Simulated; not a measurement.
Pa2+, configuration [Hg] 5f2 6p5.75 6d1 6f0.25 (fractional occupations, a model configuration). Calculated with a radial shooting solver on a logarithmic mesh with Libxc functionals: scalar-relativistic Kohn-Sham, XLYP, spin-polarised, spherical densities, point nucleus; open shells are filled with parallel spins first (spin-orbit coupling, left out, can overturn this in heavy ions).

Normalised radial functions P(r) = r R(r), r in bohr:

r,7s up
0.0006531,0.0199
0.0007726,0.0223
0.0009139,0.0248
0.001081,0.0276
0.001279,0.0306
0.001513,0.0337
0.00179,0.0370
0.002117,0.0403
0.002504,0.0436
0.002962,0.0467
0.003476,0.0492
0.004112,0.0513
0.004865,0.0524
0.005754,0.0522
0.006807,0.0503
0.008052,0.0461
0.009526,0.0391
0.01127,0.0291
0.01333,0.0158
0.01577,-0.0007
0.01865,-0.0197
0.02206,-0.0397
0.0261,-0.0586
0.03088,-0.0729
0.03652,-0.0789
0.04321,-0.0727
0.05111,-0.0516
0.06046,-0.0159
0.07152,0.0298
0.0846,0.0753
0.1001,0.1060
0.1174,0.1078
0.1389,0.0721
0.1643,0.0020
0.1944,-0.0813
0.23,-0.1429
0.272,-0.1480
0.3218,-0.0815
0.3807,0.0381
0.4503,0.1598
0.5327,0.2213
0.6302,0.1800
0.7454,0.0393
0.8818,-0.1472
1.043,-0.2980
1.234,-0.3416
1.46,-0.2474
1.727,-0.0369
2.043,0.2270
2.416,0.4654
2.858,0.6126
3.381,0.6378
3.968,0.5586
4.694,0.4104
5.552,0.2526
6.568,0.1284
7.77,0.0525
9.191,0.0167
10.87,0.0040
12.86,0.0007
15.21,0.0001
18,0.0000
21.29,0.0000

7s up (empty): eigenvalue -15.848 eV, 6 radial nodes at r = 0.0157, 0.0643, 0.165, 0.362, 0.773, 1.77 bohr, <r> = 3.51 bohr, 90 % of the charge inside 4.98 bohr.

Cost: the calculation behind this took 0.48 s on one thread (processor not recorded).
